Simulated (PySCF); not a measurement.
Al(CF3)(F)(OH) (CHAlF₄O), SMILES [OH][Al]([F])[C](F)(F)F. Atoms are numbered in the order given.

```xyz
8

Al    -0.0209     0.2474     0.9785
C      0.0054    -0.2209    -0.9699
F     -0.5222     0.7374    -1.7483
F     -0.6828    -1.3492    -1.2226
F      1.2623    -0.4280    -1.4077
F     -0.5483     1.7466     1.4449
O      0.5097    -0.9196     2.0608
H      0.5815    -0.8954     3.0152
```
Charge 0, spin multiplicity 1.

The structure is a stationary point at PBE0-D3(BJ)/def2-SVP. The structure was generated by enumeration; whether it is a known compound was not checked. Other conformers were not sampled.

Computed with PBE/def2-TZVP (PySCF).

ESP charges are fitted to the potential on shells at 1.4 to 2.0 van der Waals radii. Atomic charges (e):

```tsv
atom	ESP fit	meta-Löwdin	Mulliken	IAO
Al1	1.00	1.16	0.61	1.29
C2	0.24	0.48	0.24	0.45
F3	-0.17	-0.25	-0.13	-0.26
F4	-0.15	-0.25	-0.13	-0.26
F5	-0.15	-0.25	-0.13	-0.26
F6	-0.42	-0.51	-0.29	-0.54
O7	-0.81	-0.74	-0.48	-0.79
H8	0.45	0.36	0.32	0.38
```
